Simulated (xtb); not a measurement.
xtb input (GFN2-xTB):

```bash
xtb mol.xyz --gfn 2 --sp --chrg -1 --uhf 0
```
mol.xyz:
```
3

S     -0.05714061    -0.00577212    -0.46752045
O     -0.03762095    -0.03658929     1.03750798
H      1.21521742     0.38506813    -0.81973662
```

Output:

```
           -------------------------------------------------
          |                Calculation Setup                |
           -------------------------------------------------

           -------------------------------------------------
          |                 G F N 2 - x T B                 |
           -------------------------------------------------

        Reference                      10.1021/acs.jctc.8b01176
      * Hamiltonian:
        H0-scaling (s, p, d)           1.850000    2.230000    2.230000
        zeta-weighting                 0.500000
      * Dispersion:
        s8                             2.700000
        a1                             0.520000
        a2                             5.000000
        s9                             5.000000
      * Repulsion:
        kExp                           1.500000    1.000000
        rExp                           1.000000
      * Coulomb:
        alpha                          2.000000
        third order                    shell-resolved
        anisotropic                    true
        a3                             3.000000
        a5                             4.000000
        cn-shift                       1.200000
        cn-exp                         4.000000
        max-rad                        5.000000

          ...................................................
          :                      SETUP                      :
          :.................................................:
          :  # basis functions                  15          :
          :  # atomic orbitals                  14          :
          :  # shells                            6          :
          :  # electrons                        14          :
          :  max. iterations                   250          :
          :  Hamiltonian                  GFN2-xTB          :
          :  restarted?                      false          :
          :  GBSA solvation                  false          :
          :  PC potential                    false          :
          :  electronic temp.          300.0000000     K    :
          :  accuracy                    1.0000000          :
          :  -> integral cutoff          0.2500000E+02      :
          :  -> integral neglect         0.1000000E-07      :
          :  -> SCF convergence          0.1000000E-05 Eh   :
          :  -> wf. convergence          0.1000000E-03 e    :
          :  Broyden damping             0.4000000          :
          :  net charge                         -1          :
          :  unpaired electrons                  0          :
          ...................................................

 iter      E             dE          RMSdq      gap      omega  full diag
   1     -8.0028364 -0.800284E+01  0.787E+00    4.41       0.0  T
   2     -8.0055695 -0.273308E-02  0.414E+00    4.14       1.0  T
   3     -8.0058987 -0.329200E-03  0.808E-01    3.99       1.0  T
   4     -8.0059298 -0.311816E-04  0.319E-01    3.99       1.0  T
   5     -8.0059418 -0.119479E-04  0.106E-01    4.00       1.0  T
   6     -8.0059441 -0.234844E-05  0.247E-02    4.01       2.3  T
   7     -8.0059443 -0.158148E-06  0.861E-03    4.01       6.7  T
   8     -8.0059443 -0.194275E-07  0.215E-03    4.01      26.8  T
   9     -8.0059443  0.181389E-09  0.150E-03    4.01      38.6  T
  10     -8.0059443 -0.620018E-09  0.144E-04    4.01     400.0  T
  11     -8.0059443 -0.207532E-10  0.248E-05    4.01    2330.3  T

   *** convergence criteria satisfied after 11 iterations ***

         #    Occupation            Energy/Eh            Energy/eV
      -------------------------------------------------------------
         1        2.0000           -0.4663982             -12.6913
         2        2.0000           -0.3770698             -10.2606
         3        2.0000           -0.2744986              -7.4695
         4        2.0000           -0.2271513              -6.1811
         5        2.0000           -0.2120592              -5.7704
         6        2.0000           -0.1474222              -4.0116
         7        2.0000           -0.0826165              -2.2481 (HOMO)
         8                          0.0646614               1.7595 (LUMO)
         9                          0.1110844               3.0228
        10                          0.2146261               5.8403
        11                          0.2999207               8.1613
        12                          0.3256913               8.8625
       ...                                ...                  ...
        14                          1.0225701              27.8256
      -------------------------------------------------------------
                  HL-Gap            0.1472779 Eh            4.0076 eV
             Fermi-level           -0.0089775 Eh           -0.2443 eV

 SCC (total)                   0 d,  0 h,  0 min,  0.004 sec
 SCC setup                      ...        0 min,  0.000 sec (  4.599%)
 Dispersion                     ...        0 min,  0.000 sec (  1.450%)
 classical contributions        ...        0 min,  0.000 sec (  0.841%)
 integral evaluation            ...        0 min,  0.001 sec ( 12.219%)
 iterations                     ...        0 min,  0.003 sec ( 66.215%)
 molecular gradient             ...        0 min,  0.000 sec (  9.947%)
 printout                       ...        0 min,  0.000 sec (  4.278%)

         :::::::::::::::::::::::::::::::::::::::::::::::::::::
         ::                     SUMMARY                     ::
         :::::::::::::::::::::::::::::::::::::::::::::::::::::
         :: total energy              -7.986691919343 Eh    ::
         :: gradient norm              0.058257283985 Eh/a0 ::
         :: HOMO-LUMO gap              4.007635171608 eV    ::
         ::.................................................::
         :: SCC energy                -8.005944313389 Eh    ::
         :: -> isotropic ES            0.182194843427 Eh    ::
         :: -> anisotropic ES         -0.009672124651 Eh    ::
         :: -> anisotropic XC         -0.001096290313 Eh    ::
         :: -> dispersion             -0.000949414950 Eh    ::
         :: repulsion energy           0.019252394046 Eh    ::
         :: add. restraining           0.000000000000 Eh    ::
         :: total charge              -1.000000000000 e     ::
         :::::::::::::::::::::::::::::::::::::::::::::::::::::

           -------------------------------------------------
          |                Property Printout                |
           -------------------------------------------------

    * Orbital Energies and Occupations

         #    Occupation            Energy/Eh            Energy/eV
      -------------------------------------------------------------
         1        2.0000           -0.4663982             -12.6913
         2        2.0000           -0.3770698             -10.2606
         3        2.0000           -0.2744986              -7.4695
         4        2.0000           -0.2271513              -6.1811
         5        2.0000           -0.2120592              -5.7704
         6        2.0000           -0.1474222              -4.0116
         7        2.0000           -0.0826165              -2.2481 (HOMO)
         8                          0.0646614               1.7595 (LUMO)
         9                          0.1110844               3.0228
        10                          0.2146261               5.8403
        11                          0.2999207               8.1613
        12                          0.3256913               8.8625
        13                          0.5278609              14.3638
        14                          1.0225701              27.8256
      -------------------------------------------------------------
Note: The following floating-point exceptions are signalling: IEEE_DENORMAL
normal termination of xtb
                  HL-Gap            0.1472779 Eh            4.0076 eV
             Fermi-level           -0.0089775 Eh           -0.2443 eV

     #   Z          covCN         q      C6AA      α(0)
     1  16 S        1.778    -0.451   161.143    21.367
     2   8 O        0.859    -0.573    25.473     6.767
     3   1 H        0.919     0.024     2.671     2.556

 Mol. C6AA /au·bohr⁶  :        371.432840
 Mol. C8AA /au·bohr⁸  :      13617.623287
 Mol. α(0) /au        :         30.689349

Wiberg/Mayer (AO) data.
largest (>0.10) Wiberg bond orders for each atom

 ---------------------------------------------------------------------------
     #   Z sym  total        # sym  WBO       # sym  WBO       # sym  WBO
 ---------------------------------------------------------------------------
     1  16 S    2.656 --     2 O    1.714     3 H    0.942
     2   8 O    1.772 --     1 S    1.714
     3   1 H    0.999 --     1 S    0.942
 ---------------------------------------------------------------------------

Topologies differ in total number of bonds
Writing topology from bond orders to xtbtopo.mol

molecular dipole:
                 x           y           z       tot (Debye)
 q only:        0.145       0.062      -0.763
   full:        0.380       0.126      -0.474       1.576
molecular quadrupole (traceless):
                xx          xy          yy          xz          yz          zz
 q only:        1.364       0.056       1.199      -0.074       0.069      -2.563
  q+dip:        2.339       0.122       2.000      -0.390       0.036      -4.340
   full:        2.719       0.478       1.317      -0.541      -0.036      -4.036

           -------------------------------------------------
          | TOTAL ENERGY               -7.986691919343 Eh   |
          | GRADIENT NORM               0.058257283985 Eh/α |
          | HOMO-LUMO GAP               4.007635171608 eV   |
           -------------------------------------------------

------------------------------------------------------------------------
------------------------------------------------------------------------
 total:
 SCF:
```

This state (charge -1, singlet) is run at the relaxed geometry of the species with charge 0 and multiplicity 2.
